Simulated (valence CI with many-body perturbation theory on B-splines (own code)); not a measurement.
# Level structure of Lr52+

Computed by relativistic CI+MBPT: five valence electrons over a frozen Dirac-Fock core [Kr] 4d10, radial functions for each j: 7 s, 7 p, 7 d, 7 f, 4 g, 2 h, with the one-electron correlation potential Σ1, the two-electron term Σ2, the three-electron term Σ3, Breit, model QED; selected CI, second order for the rest, scaled by the run's own slope (own B-spline code, finite nucleus).

No measured spectrum was set against this ion. As an estimate, large intervals hold to a few tenths of a per cent, small ones and those within an open d or f shell to about a per cent. Among the levels kept, up to 910 cm⁻¹ of a level comes from second order outside the variational space, and about a tenth of that is noise between levels of different J, which matters for small intervals. Only levels of the ground parity were solved; by the run's estimate the other parity begins above the list, which can be wrong where configurations are misplaced.

Levels 1 to 45 of 193, with energies above the lowest level, (4f5/2^5) J=5/2. "Leading %" is the weight of the configuration and term that name the level; weights of strongly mixed levels are sums over their largest components and can fall short. In the jj column 3d3/2^4 stands for four electrons in 3d with j = 3/2. Lifetimes count E1, E2, E3, M1 and M2 decay at the calculated energies, and are blank where another channel may lead or the interval is too uncertain; long ones can be off by a factor of two.

```csv
No.,Configuration,Term,J,E (cm⁻¹),Leading %,Lifetime,Leading jj,Second component
1,4f⁵,⁴G°,5/2,0,35,,4f5/2^5 (97 %),22 % 4f⁵ ²F°
2,4f⁵,⁶H°,7/2,179340,39,4.53 μs,4f5/2^4 4f7/2 (97 %),38 % 4f⁵ ⁴G°
3,4f⁵,⁶H°,5/2,192070,31,5.25 μs,4f5/2^4 4f7/2 (95 %),15 % 4f⁵ ⁴D°
4,4f⁵,⁴F°,3/2,199900,38,8.64 μs,4f5/2^4 4f7/2 (98 %),30 % 4f⁵ ⁶F°
5,4f⁵,⁴D°,1/2,217390,36,3.76 ms,4f5/2^4 4f7/2 (95 %),35 % 4f⁵ ⁶F°
6,4f⁵,²L°,15/2,224690,29,,4f5/2^4 4f7/2 (98 %),23 % 4f⁵ ²K°
7,4f⁵,²H°,9/2,232160,22,297 μs,4f5/2^4 4f7/2 (92 %),20 % 4f⁵ ⁶H°
8,4f⁵,⁴I°,11/2,245140,20,27.6 ms,4f5/2^4 4f7/2 (94 %),19 % 4f⁵ ²I°
9,4f⁵,²K°,13/2,251000,22,6.06 ms,4f5/2^4 4f7/2 (94 %),21 % 4f⁵ ⁴L°
10,4f⁵,²G°,7/2,265410,19,60.0 μs,4f5/2^4 4f7/2 (86 %),16 % 4f⁵ ⁶F°
11,4f⁵,²G°,9/2,289260,17,233 μs,4f5/2^4 4f7/2 (87 %),17 % 4f⁵ ²H°
12,4f⁵,²D°,5/2,307140,18,31.5 μs,4f5/2^4 4f7/2 (90 %),17 % 4f⁵ ⁴P°
13,4f⁵,²H°,11/2,318360,24,428 μs,4f5/2^4 4f7/2 (87 %),22 % 4f⁵ ⁴G°
14,4f⁵,⁴P°,3/2,328470,26,179 μs,4f5/2^4 4f7/2 (95 %),20 % 4f⁵ ²P°
15,4f⁵,⁶H°,9/2,391230,37,2.40 μs,4f5/2^3 4f7/2^2 (92 %),18 % 4f⁵ ⁴G°
16,4f⁵,⁶F°,5/2,400450,34,2.18 μs,4f5/2^3 4f7/2^2 (95 %),24 % 4f⁵ ²F°
17,4f⁵,⁴M°,15/2,409080,35,5.11 μs,4f5/2^3 4f7/2^2 (98 %),32 % 4f⁵ ⁴I°
18,4f⁵,⁴F°,3/2,412650,46,3.35 μs,4f5/2^3 4f7/2^2 (97 %),32 % 4f⁵ ⁶F°
19,4f⁵,⁶H°,11/2,413570,41,4.76 μs,4f5/2^3 4f7/2^2 (90 %),25 % 4f⁵ ⁴K°
20,4f⁵,⁶F°,7/2,413840,21,2.94 μs,4f5/2^3 4f7/2^2 (87 %),21 % 4f⁵ ²G°
21,4f⁵,²P°,1/2,417180,50,3.26 μs,4f5/2^3 4f7/2^2 (94 %),44 % 4f⁵ ⁶F°
22,4f⁵,⁴D°,7/2,420310,27,45.9 μs,4f5/2^4 4f7/2 (81 %),20 % 4f⁵ ²F°
23,4f⁵,⁴L°,13/2,420590,31,5.65 μs,4f5/2^3 4f7/2^2 (92 %),30 % 4f⁵ ⁶H°
24,4f⁵,⁴M°,17/2,425950,52,6.96 μs,4f5/2^3 4f7/2^2 (99 %),20 % 4f⁵ ²L°
25,4f⁵,⁴F°,5/2,439460,17,3.62 μs,4f5/2^3 4f7/2^2 (88 %),16 % 4f⁵ ⁴P°
26,4f⁵,⁴G°,7/2,443720,37,6.39 μs,4f5/2^3 4f7/2^2 (92 %),15 % 4f⁵ ⁴H°
27,4f⁵,⁶F°,9/2,447970,28,5.99 μs,4f5/2^3 4f7/2^2 (87 %),23 % 4f⁵ ⁴I°
28,4f⁵,⁴L°,15/2,454380,48,10.5 μs,4f5/2^3 4f7/2^2 (97 %),22 % 4f⁵ ⁴K°
29,4f⁵,²N°,19/2,456930,37,2.46 ms,4f5/2^3 4f7/2^2 (96 %),28 % 4f⁵ ⁴M°
30,4f⁵,²N°,21/2,457940,47,119 s,4f5/2^3 4f7/2^2 (98 %),34 % 4f⁵ ²O°
31,4f⁵,⁴H°,9/2,458130,34,8.85 μs,4f5/2^3 4f7/2^2 (94 %),22 % 4f⁵ ⁴G°
32,4f⁵,⁴P°,3/2,458350,38,7.21 μs,4f5/2^3 4f7/2^2 (95 %),21 % 4f⁵ ⁶P°
33,4f⁵,²M°,17/2,464000,52,5.79 ms,4f5/2^3 4f7/2^2 (98 %),28 % 4f⁵ ²L°
34,4f⁵,²H°,11/2,464470,24,,4f5/2^3 4f7/2^2 (95 %),24 % 4f⁵ ⁴I°
35,4f⁵,⁴K°,13/2,465760,34,9.67 μs,4f5/2^3 4f7/2^2 (97 %),25 % 4f⁵ ²K°
36,4f⁵,²K°,13/2,471100,33,13.7 μs,4f5/2^3 4f7/2^2 (97 %),21 % 4f⁵ ⁴K°
37,4f⁵,⁶F°,11/2,480230,27,,4f5/2^3 4f7/2^2 (81 %),22 % 4f⁵ ²I°
38,4f⁵,⁴I°,9/2,480360,22,5.52 μs,4f5/2^3 4f7/2^2 (95 %),22 % 4f⁵ ⁴F°
39,4f⁵,⁴G°,5/2,484020,38,10.8 μs,4f5/2^3 4f7/2^2 (93 %),27 % 4f⁵ ⁴F°
40,4f⁵,²K°,15/2,496040,40,23.0 μs,4f5/2^3 4f7/2^2 (96 %),23 % 4f⁵ ⁴I°
41,4f⁵,²F°,7/2,498230,23,7.60 μs,4f5/2^3 4f7/2^2 (90 %),23 % 4f⁵ ⁴D°
42,4f⁵,⁴G°,5/2,502970,41,3.83 μs,4f5/2^3 4f7/2^2 (95 %),22 % 4f⁵ ⁶P°
43,4f⁵,²H°,11/2,507670,36,,4f5/2^3 4f7/2^2 (95 %),22 % 4f⁵ ²I°
44,4f⁵,²D°,3/2,513920,29,7.79 μs,4f5/2^3 4f7/2^2 (96 %),18 % 4f⁵ ⁴F°
45,4f⁵,⁴H°,7/2,514110,33,15.1 μs,4f5/2^3 4f7/2^2 (94 %),28 % 4f⁵ ²G°
```

Where two levels of one J and parity lie close, their mixing, g and order are uncertain.

The ionisation energy to 4f⁴ ³H4 of the next ion comes out as 2945.3 eV (NIST: 2860 ± 150 eV (theoretical)). All 193 levels together are meant to be complete up to 1177600 cm⁻¹.

The calculation behind this needed 5.5 min on one thread of Intel Xeon at 2.3 GHz. The host was shared with other jobs, which can slow a run.
